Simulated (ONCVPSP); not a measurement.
Logarithmic derivatives: berkelium, ONCV

```
Element                 : Bk (Z = 97)
Generator               : ONCVPSP 4.0.1
Type                    : optimised norm-conserving Vanderbilt (ONCV)
Functional              : PBE
Relativity              : scalar-relativistic
Frozen core             : [Xe] 4f14 5d10
Valence charge          : 19
Reference configuration : 5f8 6s2 6p6 6d1 7s2
Partial waves           : 6s+7s: rc 1.85 bohr, ncon 4, nbas 7, qcut 4.9 1/bohr, 2 projectors; 6p: rc 2.20 bohr, ncon 5, nbas 10, qcut 7.4 1/bohr, 3 projectors, debl 2.3 Ha; 6d: rc 4.00 bohr, ncon 4, nbas 9, qcut 4.7 1/bohr, 3 projectors, debl 3.4 Ha; 5f: rc 1.50 bohr, ncon 4, nbas 8, qcut 12.2 1/bohr, 2 projectors, debl 2.5 Ha
Local potential         : polynomial inside 1.05 bohr (lpopt 5, dvloc0 6 Ha)
Core correction         : Teter function, fcfact 3.75, rcfact 1.05
```

The phase is arctan(r·R′/R) of the radial function R(r), unwrapped; energies in Ha, scanned from -4 to 5 Ha. A pole is an energy at which the radial function vanishes at the test radius. The pseudo phase is shifted by a multiple of π to meet the all-electron one at the reference energy, and phase errors are pseudo minus all-electron; the curves can meet again beyond the range given. Levels narrower than the energy grid can be missing from the lists of poles.

```json
{"channel": "s", "radius (bohr)": "1.88", "reference energy (Ha)": "-0.17", "poles, all-electron": "-1.48", "poles, pseudo": "-1.48", "unbroken range about the reference energy with phases within 0.05 rad": "the whole range", "phase error 1 Ha above the reference energy (rad)": "-0.000"}
{"channel": "p", "radius (bohr)": "2.24", "reference energy (Ha)": "-0.98", "poles, all-electron": "-0.44", "poles, pseudo": "-0.44", "unbroken range about the reference energy with phases within 0.05 rad": "the whole range", "phase error 1 Ha above the reference energy (rad)": "-0.000"}
{"channel": "d", "radius (bohr)": "4.07", "reference energy (Ha)": "-0.07", "poles, all-electron": "0.05, 1.37, 3.56", "poles, pseudo": "0.07, 1.58, 3.56", "unbroken range about the reference energy with phases within 0.05 rad": "-0.1 to 0.1", "phase error 1 Ha above the reference energy (rad)": "+0.294"}
{"channel": "f", "radius (bohr)": "1.53", "reference energy (Ha)": "-0.28", "poles, all-electron": "0.63", "poles, pseudo": "0.63", "unbroken range about the reference energy with phases within 0.05 rad": "the whole range", "phase error 1 Ha above the reference energy (rad)": "+0.000"}
```

Note: ghosts flagged at negative energy: s at -154.1 eV; GHOST(+) flagged for p at 113.9 eV, d at 206.1 eV. A true bound ghost makes a file unfit for plane-wave use.

Phases in the f channel:

```csv
E (Ha),all-electron,pseudo
-3.98,1.257,1.257
-3.50,1.224,1.224
-3.02,1.179,1.179
-2.54,1.112,1.112
-2.06,1.000,1.000
-1.58,0.775,0.775
-1.10,0.198,0.198
-0.62,-0.784,-0.784
-0.14,-1.283,-1.283
0.34,-1.492,-1.492
0.82,-1.612,-1.612
1.30,-1.702,-1.702
1.78,-1.786,-1.786
2.26,-1.880,-1.880
2.74,-2.007,-2.007
3.22,-2.209,-2.209
3.70,-2.581,-2.580
4.18,-3.213,-3.211
4.66,-3.808,-3.805
```

Cost: the ONCVPSP run behind this took 6.9 s of wall time on one thread (processor not recorded).
